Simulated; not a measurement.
Program: an electronic-structure code. Geometries: PBE0-D4/def2-TZVP. ΔE: electronic, gas phase. CCSD(T)/CBS is the MP2 limit (def2-TZVPP, def2-QZVPP) plus CCSD(T) − MP2 in def2-TZVPP, frozen cores. This one scheme is used for every species. DFT in def2-TZVPP. Elements past krypton have def2 core potentials. For Sn outer-core shells are correlated without core-valence functions, which leaves a few kJ/mol of doubt a bond. Each species was taken in one conformer, which may not be the lowest.

Reaction (ligand exchange at a B–N bond): `FBN[SiH3]` + `N[CH2][SnH3]` → `FBN[CH2][SnH3]` + `N[SiH3]`

`FBN[SiH3]`:

Z-matrix (Å, degrees):
```
Si
N 1 1.749
H 1 1.483 2 111.0
H 1 1.485 2 106.5 3 119.3
H 1 1.483 2 111.0 3 -121.4
B 2 1.400 1 126.3 3 60.8
H 2 1.008 1 117.2 3 -119.3
F 6 1.338 2 118.2 1 -0.1
H 6 1.196 2 123.2 1 179.9
```

`N[CH2][SnH3]`:

```xyz
10

N    -1.173   -0.208    1.066
C     0.249   -0.236    0.759
Sn    0.560    0.495   -1.246
H    -1.687   -0.853    0.481
H    -1.345   -0.477    2.028
H     0.771    0.459    1.422
H     0.736   -1.214    0.867
H    -0.541   -0.308   -2.283
H     2.155    0.168   -1.774
H     0.274    2.175   -1.320
```

`FBN[CH2][SnH3]`:

Cartesian coordinates in Å:
```
F -1.241 2.146 1.032
B -0.103 2.141 0.325
N 0.209 1.035 -0.459
C -0.575 -0.172 -0.596
Sn 0.375 -1.888 0.332
H 0.624 3.089 0.381
H 1.078 1.046 -0.968
H -0.769 -0.399 -1.647
H -1.540 -0.022 -0.112
H -0.479 -3.329 -0.010
H 1.963 -2.006 -0.296
H 0.458 -1.641 2.018
```

`N[SiH3]`:

Z-matrix (Å, degrees):
```
Si
N 1 1.720
H 1 1.486 2 107.9
H 1 1.494 2 116.0 3 -120.3
H 1 1.486 2 107.9 3 119.4
H 2 1.007 1 119.6 3 -168.6
H 2 1.007 1 119.6 3 49.2
```

CCSD(T)/CBS gives -9.4 kJ/mol.

Q: Another level gave -13.0 kJ/mol. Which?
A. CCSD/def2-TZVPP
B. HF/def2-TZVPP
C. BLYP-D4/def2-TZVPP
D. LDA (SPW92)/def2-TZVPP

A: C. BLYP-D4 -13.0, CCSD/def2-TZVPP -8.3, LDA (SPW92) -17.7, HF/def2-TZVPP -4.0 kJ/mol.

Largest T1 diagnostic among the species: 0.013.

From BLYP to BHLYP (50 % exact exchange), in def2-TZVPP and without D4, ΔE moves by +3.0 kJ/mol. Leaving LDA and LC-ωPBE aside and taking each functional with its dispersion term where it has one, the values, not all of them listed here, spread over 4.4 kJ/mol, from PBE-D4 to ωB97X-V. LDA lies −4.8 kJ/mol from PBE without D4.

CCSD(T)/CBS has its own doubt, a few kJ/mol and more with outer-core shells, so smaller differences from it don't rank the levels.

Wall-clock times of runs on species here (7 to 12 atoms): BLYP-D4/def2-TZVPP single point (4 runs), 0.5 to 2.9 s each on 2 to 4 threads; LC-wPBE/def2-TZVPP single point (4 runs), 0.7 to 3.8 s each on 2 to 4 threads; wB97X-V/def2-TZVPP single point (4 runs), 1.8 to 17 s each on 2 to 4 threads; MP2/def2-QZVPP single point (3 runs), 12 to 55 s each on 2 to 4 threads; CCSD(T)/def2-QZVPP single point, 49 s on 4 threads; PBE0-D4/def2-TZVP vibrational analysis (4 runs), 15 s to 3.5 min each on 2 to 4 threads. They ran on various Arm Neoverse and Intel Xeon processors (where recorded). Some hosts were shared, and the program was a development build.
